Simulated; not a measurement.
Neutral thorium inside a hard spherical wall (all orbitals vanish at R), configuration held at [Rn] 6d2 7s2 and not refilled when levels cross. Calculated with a radial shooting solver on a logarithmic mesh with Libxc functionals: scalar-relativistic Kohn-Sham, r2SCAN, spin-polarised, spherical densities, finite nucleus; open shells are filled with parallel spins first (spin-orbit coupling, left out, can overturn this in heavy ions); meta-GGA in the generalised Kohn-Sham scheme; Fermi nuclear charge, rms radius 5.7848 fm. Eigenvalues in eV for spin up, with the zero of energy where the potential of the charges vanishes at infinity; a dash marks a level that is unbound or too diffuse for the functional's potential to be trusted. A positive occupied level is held by the wall or, in an anion where self-interaction has pushed it up, behind a barrier. The pressure on the wall is -dE/dV.

[
 {"R (bohr)": "free", "E (hartree)": "-26436.6301", "kinetic (hartree)": "30783.561", "e(6s)": "-46.945", "e(6p)": "-24.387", "e(7s)": "-4.870", "e(6d)": "-3.568", "e(7p, empty)": "-1.190", "e(7d, empty)": "-", "pressure (GPa)": "0"},
 {"R (bohr)": "15", "E (hartree)": "-26436.6301", "kinetic (hartree)": "30783.561", "e(6s)": "-46.944", "e(6p)": "-24.386", "e(7s)": "-4.869", "e(6d)": "-3.567", "e(7p, empty)": "-1.178", "e(7d, empty)": "1.387", "pressure (GPa)": "0.000125"},
 {"R (bohr)": "12", "E (hartree)": "-26436.6298", "kinetic (hartree)": "30783.564", "e(6s)": "-46.921", "e(6p)": "-24.363", "e(7s)": "-4.852", "e(6d)": "-3.547", "e(7p, empty)": "-1.109", "e(7d, empty)": "2.226", "pressure (GPa)": "0.00498"},
 {"R (bohr)": "8", "E (hartree)": "-26436.6106", "kinetic (hartree)": "30783.710", "e(6s)": "-46.245", "e(6p)": "-23.716", "e(7s)": "-4.298", "e(6d)": "-2.989", "e(7p, empty)": "0.081", "e(7d, empty)": "6.418", "pressure (GPa)": "0.718"},
 {"R (bohr)": "7", "E (hartree)": "-26436.5757", "kinetic (hartree)": "30783.915", "e(6s)": "-45.504", "e(6p)": "-23.022", "e(7s)": "-3.584", "e(6d)": "-2.364", "e(7p, empty)": "1.415", "e(7d, empty)": "9.571", "pressure (GPa)": "2.62"},
 {"R (bohr)": "3.5", "E (hartree)": "-26433.6799", "kinetic (hartree)": "30796.130", "e(6s)": "-30.810", "e(6p)": "-8.927", "e(7s)": "28.645", "e(6d)": "16.336", "e(7p, empty)": "47.522", "e(7d, empty)": "77.427", "pressure (GPa)": "812"},
 {"R (bohr)": "3", "E (hartree)": "-26430.3019", "kinetic (hartree)": "30809.035", "e(6s)": "-21.754", "e(6p)": "1.387", "e(7s)": "57.232", "e(6d)": "31.462", "e(7p, empty)": "83.306", "e(7d, empty)": "122.15", "pressure (GPa)": "2650"},
 {"R (bohr)": "2.5", "E (hartree)": "-26421.7119", "kinetic (hartree)": "30839.360", "e(6s)": "-3.645", "e(6p)": "23.912", "e(7s)": "117.88", "e(6d)": "63.979", "e(7p, empty)": "155.23", "e(7d, empty)": "207.26", "pressure (GPa)": "10200"},
 {"R (bohr)": "2", "E (hartree)": "-26396.4785", "kinetic (hartree)": "30922.515", "e(6s)": "42.974", "e(6p)": "83.388", "e(7s)": "261.29", "e(6d)": "144.02", "e(7p, empty)": "317.92", "e(7d, empty)": "389.71", "pressure (GPa)": "50700"},
 {"R (bohr)": "1.5", "E (hartree)": "-26303.4146", "kinetic (hartree)": "31202.450", "e(6s)": "207.18", "e(6p)": "282.09", "e(7s)": "666.97", "e(6d)": "379.78", "e(7p, empty)": "760.11", "e(7d, empty)": "859.52", "pressure (GPa)": "371000"}
]

Time and hardware: 10 timed runs behind this needed 0.34 to 0.39 s of wall time each (median 0.35 s), on one thread (processor not recorded).
